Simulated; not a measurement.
Fm4+, 96 electrons, occupied as [Rn] 5f10 (the NIST ground configuration).

Method: scalar-relativistic Kohn-Sham, PBE, spin-unpolarised, spherical densities, finite nucleus; Fermi nuclear charge, rms radius 5.89 fm (estimated from 0.836 A^(1/3) + 0.57 fm); computed with a radial shooting solver on a logarithmic mesh with Libxc functionals.

Energy parts (eV):
| part | energy |
|---|---|
| total | -943947.77 |
| kinetic | 1153327.67 |
| electron-nucleus | -2424942.87 |
| Hartree | 342596.97 |
| exchange-correlation | -14929.55 |

Orbitals (lengths in bohr, moments of r in powers of bohr; r(max) is where P^2 peaks; r(90%) holds 90 % of the orbital's charge):
\begin{tabular}{lrrrrr}
orbital & occ. & eigenvalue (eV) & r(90%) & r(max) & <r^2> \\ \hline
1s & 2 & -142608.1 & 0.0225 & 0.006920 & 0.0002050 \\
2s & 2 & -27597.31 & 0.0790 & 0.04225 & 0.003027 \\
2p & 6 & -22195.28 & 0.0789 & 0.03708 & 0.002844 \\
3s & 2 & -7184.993 & 0.191 & 0.1203 & 0.01943 \\
3p & 6 & -5713.422 & 0.204 & 0.1253 & 0.02161 \\
3d & 10 & -4596.367 & 0.193 & 0.1029 & 0.01814 \\
4s & 2 & -1951.328 & 0.399 & 0.2669 & 0.08807 \\
4p & 6 & -1472.238 & 0.439 & 0.2895 & 0.1054 \\
4d & 10 & -1046.613 & 0.464 & 0.2919 & 0.1139 \\
4f & 14 & -616.2309 & 0.467 & 0.2496 & 0.1077 \\
5s & 2 & -485.2210 & 0.798 & 0.5430 & 0.3586 \\
5p & 6 & -331.3876 & 0.911 & 0.6080 & 0.4628 \\
5d & 10 & -185.2930 & 1.07 & 0.6770 & 0.6208 \\
6s & 2 & -105.1349 & 1.73 & 1.128 & 1.666 \\
6p & 6 & -67.5774 & 2.15 & 1.357 & 2.532 \\
5f & 10 & -51.5573 & 1.60 & 0.8129 & 1.247 \\
\end{tabular}

The highest occupied level is 5f at -51.557 eV. The electron density at the nucleus is 1.368e+07 e/bohr^3 (large components only). Summed over all electrons, <r^2> = 44.52 bohr^2, which gives a Langevin (diamagnetic) susceptibility term of -35.3 x 10^-6 cm^3/mol.

Cost: the run behind this took 0.17 s (wall time) on one thread (processor not recorded).
